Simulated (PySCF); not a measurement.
A survey of ²⁹Si NMR shifts

How the numbers were obtained: shieldings: GIAO PBE0/pcSseg-1, structure optimised with GFN2-xTB, in PySCF (in vacuum, one conformer, non-relativistic Hamiltonian, equivalent nuclei averaged).

Shieldings were converted by a linear fit to measured shifts: ²⁹Si: δ = 279.94 − 0.822σ (rms 8.9 ppm, 72 shifts, 25.8 ppm with the 6 outliers that the fit left out vs TMS, solution or neat liquid). A few per cent of atoms miss by over 2 rms, more outside the fitted compound classes.

Give the ²⁹Si shifts of `CCCN1[SiH2]CC[SiH2]1`, `CN[Si@@H]1CC[C@H](C)[SiH2]1`, `C[Si](C)(C)c1nnco1`, `C=CC[Si@H](Cl)/N=C\C#CC`, `CCO[C@]1(C)C=C(Cl)C[SiH2]1`.

Answers


```tsv
compound	environment	δ (ppm)
CCCN1[SiH2]CC[SiH2]1	silicon bonded to C, N, 2 H, in a 5-membered ring (×2)	-24.1
[CH3:1][NH:2][Si@@H:3]1[CH2:4][CH2:5][C@H:6]([CH3:7])[SiH2:8]1	Si3: silicon bonded to C, N, Si, H, in a 5-membered ring	-13.5
[CH3:1][NH:2][Si@@H:3]1[CH2:4][CH2:5][C@H:6]([CH3:7])[SiH2:8]1	Si8: silicon bonded to C, Si, 2 H, in a 5-membered ring	-61.9
C[Si](C)(C)c1nnco1	silicon bonded to 4 C	-14.6
C=CC[Si@H](Cl)/N=C\C#CC	silicon bonded to C, Cl, N, H	-19.5
CCO[C@]1(C)C=C(Cl)C[SiH2]1	silicon bonded to 2 C, 2 H, in a 5-membered ring	-31.1
```

Run times: 5 timed runs behind this (PBE0/pcSseg-1 NMR shielding; inputs of 19 to 23 atoms) took 54 to 96 s of wall time each (median 83 s), on one thread of various Arm Neoverse and Intel Xeon processors (where recorded). Some hosts were shared with other jobs, which can slow a run.
